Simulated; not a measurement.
The structure below was handed to an optimiser as a first guess. TaCl5 (intended: SMILES [Cl][Ta]([Cl])([Cl])([Cl])[Cl]), bond Ta1-Cl4 stretched by 1.4 A.

```xyz
6

Ta    -0.0272    -0.2197    -0.0561
Cl     1.5668    -0.8154     1.5054
Cl    -1.6345     0.3587    -1.6105
Cl     0.4442     3.3084     0.7934
Cl     1.2110    -1.1790    -1.6887
Cl    -1.5605    -1.4532     1.0564
```
Charge 0, spin multiplicity 1.

Task: What does the optimisation end at, by PBE0/def2-TZVP with def2 ECPs, restricted?

Result: After 9 energy evaluations the energy has fallen by 3.58 eV and the intended bonds are there. Against the start: Newly counted as bonds: Ta1–Cl4 (3.66 → 2.28 Å). The end point (D3h): minimum.

Final geometry:
Distances (Å): Ta1–Cl2 2.321, Ta1–Cl3 2.321, Ta1–Cl4 2.276, Ta1–Cl5 2.275, Ta1–Cl6 2.275; angles (°): Cl2–Ta1–Cl3 179.9, Cl2–Ta1–Cl4 90.0, Cl2–Ta1–Cl5 90.0, Cl2–Ta1–Cl6 90.0, Cl3–Ta1–Cl4 90.0, Cl3–Ta1–Cl5 90.0, Cl3–Ta1–Cl6 90.0, Cl4–Ta1–Cl5 120.0, Cl4–Ta1–Cl6 120.0, Cl5–Ta1–Cl6 119.9.

Spin–orbit coupling is left out, which matters for heavy atoms. Bonds are judged by distance (1.2 times the sum of covalent radii, 1.32 for bridging hydrogen, 1.5 where pieces are held stiffly; atoms across a flat four-ring of two O, N, S or halogen bridges, and doubly bridged s-block atoms, are not joined).
